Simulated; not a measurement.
`O[SiH](S)[GeH3]` + CH₃OH → `CO[SiH](O)S` + GeH₄  (cleavage of the Si–Ge bond)

Calculated with an electronic-structure code (gas phase, PBE0-D4/def2-TZVP geometries, no zero-point term in ΔE). CCSD(T)/CBS adds triple-zeta CCSD(T) − MP2 to the extrapolated MP2 energy (def2 sets, frozen cores). This one scheme is used for every species. Functionals use def2-TZVPP. B3LYP here is the variant with VWN-RPA as its local correlation; programs differ in this. For Ge outer-core shells are correlated without core-valence functions, which leaves a few kJ/mol of doubt a bond. Scalar relativity is left out up to krypton. Each species was taken in one conformer, which may not be the lowest.

`O[SiH](S)[GeH3]`:

```xyz
10

O     1.500    0.947    1.042
Si    0.806   -0.386    0.362
S     1.861   -0.895   -1.411
Ge   -1.496    0.007   -0.112
H     0.981    1.435    1.684
H     0.980   -1.590    1.218
H     1.424    0.167   -2.109
H    -1.626    0.972   -1.304
H    -2.216    0.648    1.092
H    -2.214   -1.306   -0.461
```

CH₃OH:

Z-matrix (Å, degrees):
```
C
O 1 1.409
H 1 1.097 2 112.4
H 1 1.090 2 107.0 3 -118.5
H 1 1.097 2 112.4 3 123.0
H 2 0.959 1 108.5 3 -61.6
```

`CO[SiH](O)S`:

Z-matrix (Å, degrees):
```
C
O 1 1.411
H 1 1.091 2 108.1
H 1 1.095 2 111.4 3 119.2
H 1 1.095 2 111.1 3 -119.4
Si 2 1.636 1 124.1 3 178.7
S 6 2.124 2 113.6 1 -59.7
O 6 1.632 2 105.5 1 179.8
H 6 1.482 2 110.4 1 57.2
H 7 1.345 6 93.6 2 -64.3
H 8 0.960 6 115.7 2 -22.2
```

GeH₄:

Cartesian coordinates in Å:
```
Ge 0.000 0.000 0.000
H -0.695 1.014 0.918
H 1.500 -0.034 0.318
H -0.203 0.413 -1.463
H -0.603 -1.393 0.227
```

```
             level  ΔE (kJ/mol)  difference from CCSD(T)/CBS
            PBE-D4        -86.4                         18.8
         r2SCAN-D4       -104.8                          0.4
           PBE0-D4        -93.4                         11.8
          B3LYP-D4       -106.0                         -0.8
           ωB97X-V       -108.2                         -3.0
           ωB97M-V       -110.1                         -4.9
            B2PLYP       -110.3                         -5.1
               PBE        -86.1                         19.1
            r2SCAN       -104.5                          0.7
              PBE0        -93.3                         11.9
             B3LYP       -105.8                         -0.6
     HF/def2-TZVPP       -128.5                        -23.3
    MP2/def2-TZVPP       -111.8                         -6.6
SCS-MP2/def2-TZVPP       -114.7                         -9.5
   CCSD/def2-TZVPP       -110.8                         -5.6
CCSD(T)/def2-TZVPP       -108.6                         -3.4
     HF/def2-QZVPP       -130.3                        -25.1
    MP2/def2-QZVPP       -110.4                         -5.2
SCS-MP2/def2-QZVPP       -113.8                         -8.6
      HF/CBS(def2)       -130.6                        -25.4
     MP2/CBS(def2)       -108.3                         -3.1
    CCSD/CBS(def2)       -107.3                         -2.1
       CCSD(T)/CBS       -105.2                            0
```

Largest T1 diagnostic among the species: 0.012.

From PBE to PBE0 (25 % exact exchange), in def2-TZVPP and without D4, ΔE moves by −7.2 kJ/mol. In def2-TZVPP, CCSD(T) changes the Hartree–Fock value by +19.9 kJ/mol (the triples alone add +2.2 kJ/mol) and MP2 changes it by +16.7 kJ/mol.

CCSD(T)/CBS has its own doubt, a few kJ/mol and more with outer-core shells, so smaller differences from it don't rank the levels.

Wall times of runs on species here (5 to 11 atoms): PBE-D4/def2-TZVPP single point (4 runs), 0.8 to 2.8 s each on 2 to 4 threads; B3LYP-D4/def2-TZVPP single point (4 runs), 0.95 to 6 s each on 2 to 4 threads; r2SCAN-D4/def2-TZVPP single point (4 runs), 1.4 to 6 s each on 2 to 4 threads; MP2/def2-QZVPP single point (2 runs), 18 to 25 s each on 4 threads; PBE0-D4/def2-TZVP relaxation (4 runs), 2.5 s to 2.1 min each on 2 to 4 threads; CCSD(T)/def2-TZVPP single point (4 runs), 2.8 s to 3.3 min each on 2 to 4 threads. They ran on Arm Neoverse V1 or Arm Neoverse V2 (where recorded). Some hosts were shared, so the times are rough. The program was a development build.
